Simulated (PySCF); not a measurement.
Cl4Fe, charge -1, sextet, at a GFN2-xTB geometry (such geometries of metal compounds can be far from the true shape) (in this run its highest filled SCF level lies above zero, so its values depend strongly on the basis, on diffuse functions most of all). Base run: BLYP/STO-3G run with PySCF.

Here is a job for PySCF.
```python
from pyscf import gto, scf, dft

mol = gto.M(
    atom='''
Fe   -0.00000000   -0.00000000   -0.00000000
Cl    1.71855113   -0.56358205   -1.20848796
Cl    0.65566275    0.46239914    2.02182572
Cl   -0.95592471    1.74942799   -0.87016982
Cl   -1.41828916   -1.64824508    0.05683206
''',
    basis='sto-3g',
    charge=-1,
    spin=5,
    verbose=3,
)

mf = dft.UKS(mol)
mf.xc = 'blyp'
mf.kernel()
mf.analyze()
```

Variants of this job, named by their change:

| change | ΔE vs base (kcal/mol) | outcome |
|---|---|---|
| base | 0.000 | converged |
| charge = 0; multiplicity = 3 | - | not converged |
| charge = -1; multiplicity = 10 | - | not converged |
| charge = -1; multiplicity = 8 | - | not converged |
| charge = -1; multiplicity = 4; reference = restricted open-shell | - | not converged |
| charge = 0; multiplicity = 1 | - | not converged |
| charge = -2; multiplicity = 1 | 333.5 | converged |
| reference = restricted open-shell | 0.539 | converged |
| charge = -1; multiplicity = 4 | - | not converged |
| charge = -1; multiplicity = 8; reference = restricted open-shell | - | not converged |
| charge = 1; multiplicity = 6 | - | not converged |

Open shells are given as the SCF converged; they aren't shown to be the lowest states, and a large step between rows can be another state.

All states are at the same geometry, so the differences are vertical. Another spin state of an ion may lie lower. Anions depend strongly on diffuse functions, and one that lies above the neutral species isn't bound at this level. A row whose <S^2> is well above S(S+1) is a mixture of spin states.
